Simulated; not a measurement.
System: AlHIF, charge 0, singlet. AlHIF (SMILES [F][AlH][I]).
B3LYP-D3(BJ)/def2-TZVP minimum from the program:
```xyz
4

Al    -0.1544    -0.9508    -1.3075
F     -1.7293    -1.3170    -1.6257
H      0.9605    -1.5197    -2.2374
I      0.3134     0.4855     0.6390
```

Total energies in hartree. UHF or UKS for unpaired electrons; spin-orbit terms are left out. Cores are frozen in correlated methods (noble-gas shells, and filled d and f shells in the p block). Past Kr the def2 sets carry scalar-relativistic core potentials. Where a partner has so few electrons that a lower coupled-cluster level is exact, that level stands in. Spin-orbit terms, left out, reach several kcal/mol for Br and I, and more for heavier atoms.

```csv
species,HF/def2-TZVPP,CCSD(T)/def2-TZVPP,HF/def2-QZVPP,CCSD(T)/def2-QZVPP,CCSDT(Q)/def2-TZVPP
1: AlHIF (SMILES [I][AlH][F]),-638.79351,-639.29244,-638.80695,-639.35672,-639.29386
2: Al (doublet),-241.87439,-241.92630,-241.88067,-241.93422,-241.92678
3: F (doublet),-99.41180,-99.62506,-99.41589,-99.65118,-99.62536
4: H (doublet),-0.49981,-0.49981,-0.49998,-0.49998,-0.49981
5: I (doublet),-296.65857,-296.79430,-296.65973,-296.81374,-296.79495
```

Q: Work out the atomisation energy (electronic, to ground-state atoms) in kJ/mol: take Hartree-Fock from def2-QZVPP, extrapolate the CCSD(T) correlation energy as X^-3 (X = 3, 4), and add CCSDT(Q) - CCSD(T) in def2-TZVPP. 1 hartree = 2625.5 kJ/mol.

A: 
Species 1: correlation (64·(-0.54977) - 27·(-0.49893))/37 = -0.58687; step -0.00142; E1 = -638.80695 + (-0.58687) + (-0.00142) = -639.39524
Species 2: correlation (64·(-0.05355) - 27·(-0.05191))/37 = -0.05475; step -0.00048; E2 = -241.88067 + (-0.05475) + (-0.00048) = -241.93590
Species 3: correlation (64·(-0.23529) - 27·(-0.21326))/37 = -0.25137; step -0.00030; E3 = -99.41589 + (-0.25137) + (-0.00030) = -99.66756
Species 4: correlation (64·(0.00000) - 27·(0.00000))/37 = 0.00000; step +0.00000; E4 = -0.49998 + (0.00000) + (+0.00000) = -0.49998
Species 5: correlation (64·(-0.15401) - 27·(-0.13573))/37 = -0.16735; step -0.00065; E5 = -296.65973 + (-0.16735) + (-0.00065) = -296.82773
-1·E1 +1·E2 +1·E3 +1·E4 +1·E5 = 0.46407 hartree = 1218.4 kJ/mol.
